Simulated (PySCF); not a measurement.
Species: Cu(SMe2)(vinyl) (`C=[CH][Cu]<-[S](C)C`). The columns A, B, C and D hold Mulliken, IAO, Hirshfeld and ESP-fitted charges (e) of one PBE0/pcSseg-1 (pcSseg-2 on Cu) density (PySCF), in a shuffled order. Coordinates in Å (PBE0-D3(BJ)/def2-SVP); the density's dipole moment is (-0.72, -2.42, 6.03) D.

| atom | x | y | z | A | B | C | D |
| --- | --- | --- | --- | --- | --- | --- | --- |
| Cu1 | 0.143 | 0.449 | -0.703 | +0.137 | +0.173 | +0.394 | +0.304 |
| S2 | 0.134 | 0.374 | 1.544 | +0.101 | -0.054 | +0.165 | +0.009 |
| C3 | 1.131 | -1.090 | 1.906 | -0.107 | -0.360 | -0.506 | -0.542 |
| C4 | -1.522 | -0.247 | 1.919 | -0.107 | -0.360 | -0.506 | -0.522 |
| H5 | 0.802 | -1.949 | 1.306 | +0.054 | +0.164 | +0.162 | +0.194 |
| H6 | 1.075 | -1.323 | 2.979 | +0.054 | +0.160 | +0.159 | +0.217 |
| H7 | 2.167 | -0.842 | 1.643 | +0.062 | +0.176 | +0.178 | +0.213 |
| H8 | -1.758 | -1.130 | 1.310 | +0.054 | +0.164 | +0.162 | +0.187 |
| H9 | -1.599 | -0.483 | 2.989 | +0.054 | +0.159 | +0.159 | +0.213 |
| H10 | -2.227 | 0.559 | 1.674 | +0.062 | +0.176 | +0.178 | +0.207 |
| C11 | 0.125 | 0.483 | -2.597 | -0.251 | -0.462 | -0.566 | -0.720 |
| C12 | 0.462 | 1.534 | -3.361 | -0.149 | -0.199 | -0.327 | -0.144 |
| H13 | -0.188 | -0.410 | -3.165 | +0.001 | +0.083 | +0.115 | +0.210 |
| H14 | 0.793 | 2.492 | -2.938 | +0.016 | +0.093 | +0.119 | +0.077 |
| H15 | 0.429 | 1.506 | -4.462 | +0.020 | +0.088 | +0.114 | +0.098 |

Q: Which column most likely holds the ESP-fitted charges?

A: D. Σ q r misses the density's dipole by 0.07 D (D), 0.31 D (B), 1.01 D (A), 1.25 D (C). Charges fitted to the outside potential are the only set here that is tied to the molecule's multipoles.

Q: And the Hirshfeld charges?

A: A. The mean sizes are 0.082 e (A), 0.192 e (B), 0.254 e (C), 0.257 e (D), and Hirshfeld charges are commonly the smallest of these schemes.

As computed, A = Hirshfeld, B = Mulliken, C = IAO, D = ESP-fitted. Hydrogens on carbon: Hirshfeld 0.00 to +0.06, Mulliken +0.08 to +0.18, IAO +0.11 to +0.18, ESP-fitted +0.08 to +0.22 e.

The ESP scheme fits charges at the nuclei, held to the total charge, to the electrostatic potential on points at 1.4 to 2.0 times the van der Waals radii. The IAO scheme counts the electrons in orthogonalised intrinsic atomic orbitals, a minimal basis polarised so that it spans the occupied orbitals exactly.

Geometry: PBE0-D3(BJ)/def2-SVP; no solvent, vibrations or thermal averaging.

The PBE0/pcSseg-1 Cu:pcSseg-2 NMR shielding run behind this (15 atoms in its input) took 69 s on one thread of Intel Xeon Platinum 8259CL, with a peak memory of 1.1 GiB. The host was shared, so the time is rough.
